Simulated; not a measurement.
`CN(C)c1cc(F)c(-c2cc(F)c(-c3cc(F)c(-c4cc(F)c(C#N)s4)s3)s2)s1` was relaxed with PBE-D4 (def2-SVP) in these states: charge -1 doublet, neutral singlet. The geometries follow in no particular order.

Single mean-field runs in def2-SVP are fitted with def2-universal-jkfit.

A:

```xyz
39

C     1.984   -1.830   -7.105
N     0.863   -2.171   -6.249
C     0.043   -3.326   -6.559
C     0.820   -1.626   -4.995
C     1.658   -0.654   -4.442
C     1.256   -0.326   -3.127
F     1.904    0.590   -2.391
C     0.152   -1.011   -2.623
C    -0.483   -0.912   -1.344
C    -1.611   -1.596   -0.882
C    -1.941   -1.241    0.442
F    -2.990   -1.778    1.084
C    -1.105   -0.292    1.039
C    -1.185    0.259    2.359
C    -2.130    0.003    3.358
C    -1.868    0.740    4.529
F    -2.647    0.651    5.617
C    -0.742    1.570    4.488
C    -0.224    2.424    5.519
C    -0.748    2.654    6.796
C     0.043    3.559    7.534
F    -0.255    3.933    8.777
C     1.172    4.042    6.864
C     2.137    4.949    7.340
N     2.948    5.706    7.737
S     1.246    3.343    5.257
S     0.014    1.417    2.913
S     0.145    0.169   -0.106
S    -0.422   -2.136   -3.854
H     2.093   -0.728   -7.177
H     1.797   -2.221   -8.122
H     2.949   -2.249   -6.735
H     0.414   -4.265   -6.080
H    -1.000   -3.156   -6.216
H     0.015   -3.477   -7.654
H     2.518   -0.194   -4.940
H    -2.182   -2.324   -1.472
H    -2.974   -0.686    3.243
H    -1.663    2.189    7.177
```

B:

```xyz
39

C    -3.2767   -6.6457    1.8231
N    -2.1329   -5.9339    2.3459
C    -1.0385   -6.7463    2.8376
C    -1.8233   -4.7285    1.7186
C    -2.5384   -4.0414    0.7443
C    -1.9473   -2.7856    0.4409
F    -2.4729   -1.9588   -0.4896
C    -0.7755   -2.4649    1.1297
C     0.0796   -1.3275    1.0427
C     1.2572   -1.0620    1.7647
C     1.8471    0.1575    1.4102
F     2.9879    0.6019    1.9895
C     1.1804    0.9041    0.4162
C     1.5250    2.1614   -0.1384
C     2.6379    2.9858    0.1466
C     2.6375    4.1603   -0.6079
F     3.6134    5.0911   -0.4917
C     1.5609    4.3350   -1.5063
C     1.2973    5.4139   -2.3846
C     2.0497    6.5952   -2.5932
C     1.4648    7.4344   -3.5463
F     2.0033    8.6129   -3.9066
C     0.2655    6.9763   -4.1236
C    -0.5224    7.6085   -5.0922
N    -1.1888    8.1433   -5.9111
S    -0.1414    5.4020   -3.4158
S     0.5029    2.9208   -1.3738
S    -0.2557   -0.0006   -0.0863
S    -0.4026   -3.8050    2.2292
H    -4.1635   -5.9792    1.8080
H    -3.5063   -7.5081    2.4803
H    -3.1246   -7.0302    0.7807
H    -0.4380   -7.2326    2.0257
H    -0.3448   -6.1250    3.4415
H    -1.4377   -7.5402    3.5014
H    -3.4473   -4.4034    0.2504
H     1.6749   -1.7332    2.5272
H     3.4115    2.7271    0.8775
H     2.9816    6.8206   -2.0645
```

Judge from the bond lengths which geometry belongs to which state (an estimate).

A is the neutral singlet (N2–C4 1.368 Å, C18–C19 1.436 Å, C23–S26 1.754 Å); B is the charge -1 doublet (N2–C4 1.394 Å, C18–C19 1.416 Å, C23–S26 1.773 Å).

Of two timed runs behind this (PBE-D4/def2-SVP relaxation; inputs of 39 atoms), the shorter took 37 s of wall time and the longer 69 s, on one NVIDIA H100 GPU, with 2 threads of AMD EPYC 7R13. Launch command: `dft run in.yaml --threads 2 --pin off --events-out ev --progress --plain --max-ram 22528MiB --backend cuda --devices 0, --max-vram 18GiB`. The hosts and some GPUs were shared, and the program was a development build.
